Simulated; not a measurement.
Consider the substitution at a C–C bond: `N=C(F)CCl` + `BN` → `BNC(=N)F` + `CCl`.

Calculated with an electronic-structure code (gas phase, PBE0-D4/def2-TZVP geometries, no zero-point term in ΔE). CCSD(T)/CBS adds triple-zeta CCSD(T) − MP2 to the extrapolated MP2 energy (def2 sets, frozen cores). This one scheme is used for every species. One conformer a species, not always the lowest.

`N=C(F)CCl`:

Z-matrix (Å, degrees):
```
C
Cl 1 1.763
C 1 1.499 2 112.7
H 1 1.090 2 108.5 3 121.2
H 1 1.091 2 108.5 3 -121.2
F 3 1.339 1 108.2 2 -180.0
N 3 1.240 1 132.5 2 0.0
H 7 1.017 3 110.4 1 -0.0
```

`BN`:

Cartesian coordinates in Å:
```
B 0.355 0.382 0.441
N -0.366 -0.392 -0.453
H 1.465 0.723 0.150
H -0.150 0.689 1.481
H -1.302 -0.714 -0.274
H -0.004 -0.687 -1.344
```

`BNC(=N)F`:

```xyz
9

B    -1.069   -1.047   -0.409
N    -0.479   -0.115    0.465
C     0.656    0.635    0.237
N     1.371    0.619   -0.782
F     0.894    1.417    1.312
H    -2.056   -1.594   -0.020
H    -0.577   -1.247   -1.471
H    -0.888    0.065    1.369
H     2.148    1.266   -0.702
```

`CCl`:

Cartesian coordinates in Å:
```
C -0.127 -0.066 0.029
Cl 1.413 0.736 -0.328
H -0.611 -0.324 -0.910
H -0.751 0.618 0.600
H 0.075 -0.964 0.608
```

```
    species  MP2/def2-SVP energy (Eh)
`N=C(F)CCl`                -691.27228
       `BN`                 -81.69962
 `BNC(=N)F`                -273.75555
      `CCl`                -499.21793
```

(1) Work out ΔE.

(2) What do rigid-rotor, harmonic-oscillator terms from PBE0-D4/def2-TZVP frequencies (298.15 K, 1 bar) make of the CCSD(T)/CBS value? (An estimate is asked.)

Largest T1 diagnostic among the species: 0.014.

Results:

(1) ΔE = (-273.75555) + (-499.21793) − (-691.27228) − (-81.69962) = -0.00158 Eh = -4.1 kJ/mol. CCSD(T)/CBS gives +2.6 kJ/mol.

(2) Computed: ΔZPE = -0.4 kJ/mol, ΔH = +2.0 kJ/mol, ΔS = 0 J/(mol·K), ΔG = +2.0 kJ/mol.

In def2-TZVPP, CCSD(T) changes the Hartree–Fock value by +16.0 kJ/mol (the triples alone add +1.6 kJ/mol) and MP2 changes it by +16.5 kJ/mol. At CCSD(T), def2-SVP lies −6.4 kJ/mol from the extrapolated value and def2-TZVPP −0.9 kJ/mol. Leaving LDA and LC-ωPBE aside and taking each functional with its dispersion term where it has one, the values, not all of them listed here, spread over 6.5 kJ/mol, from BHLYP-D4 to ωB97M-V.

Wall-clock times of runs on species here (5 to 9 atoms): BHLYP-D4/def2-TZVPP single point (4 runs), 0.6 to 3.7 s each; CCSD(T)/def2-SVP single point (4 runs), 0.35 to 5.5 s each; LC-wPBE/def2-TZVPP single point (2 runs), 3.1 s each; wB97M-V/def2-TZVPP single point (4 runs), 2.2 to 14 s each; PBE0-D4/def2-TZVP relaxation (4 runs), 3.3 to 35 s each; PBE0-D4/def2-TZVP vibrational analysis (4 runs), 9 s to 2.4 min each. They ran on 2 threads of Arm Neoverse V1 (where recorded). Some hosts were shared, so the times are rough. The program was a development build.
